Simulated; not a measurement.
Reactions of CH₈O₂SSi₂ (`CO[SiH2]S[SiH2]O`).

Computed with an electronic-structure code on PBE0-D4/def2-TZVP structures; ΔE is electronic, products minus reactants. CCSD(T)/CBS is the MP2 limit (def2-TZVPP, def2-QZVPP) plus CCSD(T) − MP2 in def2-TZVPP, frozen cores. This one scheme is used for every species. Functionals use def2-TZVPP. Elements past krypton have def2 core potentials. For Br, Ge, Nb, Sn outer-core shells are correlated without core-valence functions, which leaves a few kJ/mol of doubt a bond. Scalar relativity is left out up to krypton. One conformer a species, not always the lowest.

```csv
reaction,ωB97M-V (kJ/mol),B2PLYP (kJ/mol),HF/CBS(def2) (kJ/mol)
`CO[SiH2]S[SiH2]O` + `[SiH3][SiH2]S` → `O[SiH2][SiH]([SiH3])S` + `CO[SiH2]S`,92,86,85
`CO[SiH2]S[SiH2]O` + ethanol → `CCO[SiH2]OC` + `O[SiH2]S`,-31,-40,-63
`CO[SiH2]S[SiH2]O` + `[NH2][GeH3]` → `CO[SiH2][NH][GeH3]` + `O[SiH2]S`,7,0,-19
`CO[SiH2]S[SiH2]O` + `[NH]=[Nb]([NH2])([NH2])[Cl]` → `CO[SiH2]S[SiH2]Cl` + `[NH]=[Nb]([NH2])([NH2])[OH]`,57,63,59
`CO[SiH2]S[SiH2]O` + `[CH3][Al]([OH])[SiH3]` → `[CH3][Al]([OH])[SiH2]O` + `CO[SiH2]S[SiH3]`,43,39,29
`CO[SiH2]S[SiH2]O` + `F[SiH2][SnH3]` → `CO[SiH2][SnH3]` + `O[SiH2]S[SiH2]F`,11,7,0
`CO[SiH2]S[SiH2]O` + `N[SiH](O)F` → `O[SiH2]N[SiH](O)F` + `CO[SiH2]S`,16,9,-10
`CO[SiH2]S[SiH2]O` + `NC(F)[SiH2]Cl` → `NC(F)[SiH2]O` + `CO[SiH2]S[SiH2]Cl`,21,20,13
`CO[SiH2]S[SiH2]O` + `N[Si](O)(O)O` → `O[SiH2]N[Si](O)(O)O` + `CO[SiH2]S`,7,4,-13
`CO[SiH2]S[SiH2]O` + `[OH][Al]([F])[Br]` → `CO[SiH2]S[SiH2]F` + `[OH][Al]([OH])[Br]`,17,16,8
```

(1) Give the CCSD(T)/CBS values in the same order. (Best estimate.)

Largest T1 diagnostic: 0.020, for `[NH]=[Nb]([NH2])([NH2])[OH]`.

Results:

(1) The calculation gave: 88, -31, 5, 61, 40, 8, 15, 20, 8, 19 kJ/mol.

Wall times of runs on species here (5 to 16 atoms): PBE0-D4/def2-TZVPP single point (27 runs), 0.95 to 15 s each on 2 to 4 threads, plus one NVIDIA H100 GPU for 7 of the runs; PBE0-D4/def2-TZVP vibrational analysis (16 runs), 38 s to 3.7 min each on 2 to 4 threads, plus one NVIDIA H100 GPU for 2 of the runs. They ran on various AMD EPYC, Arm Neoverse and Intel Xeon processors (where recorded). Some hosts and some GPUs were shared, so the times are rough. The program was a development build.
